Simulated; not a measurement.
Pb+, 81 electrons, occupied as [Hg] 6p1. All-electron calculation, scalar-relativistic Kohn-Sham, r2SCAN, spin-polarised, spherical densities, finite nucleus; open shells are filled with parallel spins first (spin-orbit coupling, left out, can overturn this in heavy ions); meta-GGA in the generalised Kohn-Sham scheme; Fermi nuclear charge, rms radius 5.5012 fm. Program: a radial shooting solver on a logarithmic mesh with Libxc functionals.

Normalised radial functions P(r) = r R(r), r in bohr:

r	5p down	6s down	6p down
0.001317	0.0046	0.0416	0.0014
0.002095	0.0097	0.0558	0.0030
0.003305	0.0203	0.0708	0.0062
0.005257	0.0423	0.0825	0.0129
0.008294	0.0837	0.0808	0.0255
0.01319	0.1560	0.0500	0.0474
0.02081	0.2526	-0.0198	0.0768
0.0331	0.3192	-0.1068	0.0969
0.05264	0.2063	-0.1138	0.0624
0.08305	-0.1738	0.0451	-0.0534
0.1321	-0.4453	0.1827	-0.1346
0.2084	0.0780	-0.0596	0.0274
0.3315	0.6545	-0.2430	0.1940
0.5229	-0.2188	0.2253	-0.0925
0.8317	-1.1852	0.2925	-0.3010
1.323	-0.7470	-0.4677	0.1515
2.087	-0.1540	-0.7700	0.6260
3.319	-0.0083	-0.3875	0.5545
5.237	-0.0001	-0.0674	0.1956
8.329	0.0000	-0.0026	0.0231

5p down: eigenvalue -95.767 eV, 3 radial nodes at r = 0.0693, 0.200, 0.485 bohr, <r> = 0.979 bohr, 90 % of the charge inside 1.41 bohr. 6s down: eigenvalue -19.056 eV, 5 radial nodes at r = 0.0187, 0.0753, 0.194, 0.436, 1.01 bohr, <r> = 2.22 bohr, 90 % of the charge inside 3.24 bohr. 6p down (empty): eigenvalue -8.904 eV, 4 radial nodes at r = 0.0692, 0.199, 0.472, 1.18 bohr, <r> = 2.90 bohr, 90 % of the charge inside 4.27 bohr.

Cost: the calculation behind this took 0.35 s (wall time) on one thread of Arm Neoverse N1. The host was shared, so the time is rough.
